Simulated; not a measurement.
The numbers below are computed, except where a source is named.
All-electron atom: the dysprosium ion Dy2+ in [Xe] 4f10. Code: a radial shooting solver on a logarithmic mesh with Libxc functionals. Model: scalar-relativistic Kohn-Sham, BP86, spin-polarised, spherical densities, finite nucleus; open shells are filled with parallel spins first (spin-orbit coupling, left out, can overturn this in heavy ions); Fermi nuclear charge, rms radius 5.2218 fm.

Local quantities along the radius. ELF = 1/(1 + alpha^2) is the electron localisation function; alpha = (tau - tau_W)/tau_unif compares the Pauli kinetic energy density with that of the uniform gas (summed over spins). tau is taken from the large components.

r (bohr)     ELF    alpha
0.0007631  0.999  0.02355
0.001034   0.999  0.02389
0.001402   0.999  0.02493
0.0019     0.999  0.02696
0.002575   0.999  0.03049
0.003489   0.999  0.03647
0.004729   0.998  0.04687
0.006409   0.996  0.06597
0.008686   0.989   0.1042
0.01177    0.965   0.1893
0.01595    0.864   0.3968
0.02162    0.569   0.8710
0.0293     0.334    1.412
0.03971    0.437    1.136
0.05382    0.693   0.6655
0.07294    0.717   0.6289
0.09807    0.441    1.126
0.1329     0.389    1.252
0.1801     0.698   0.6579
0.2441     0.643   0.7453
0.3309     0.233    1.815
0.4484     0.600   0.8171
0.6077     0.693   0.6652
0.8236     0.399    1.227
1.116      0.391    1.248
1.513      0.606   0.8065
2.05       0.464    1.075
2.779      0.095    3.091
3.766      0.003    18.70
5.103      0.000    175.8

On this mesh the ELF has minima near r = 0.029, 0.11, 0.33, 0.96 bohr, which separate the shells, and maxima near 0.063 (0.74), 0.21 (0.74), 0.52 (0.72), 1.5 (0.61).

The calculation behind this needed 0.38 s of wall time on one thread (processor not recorded).
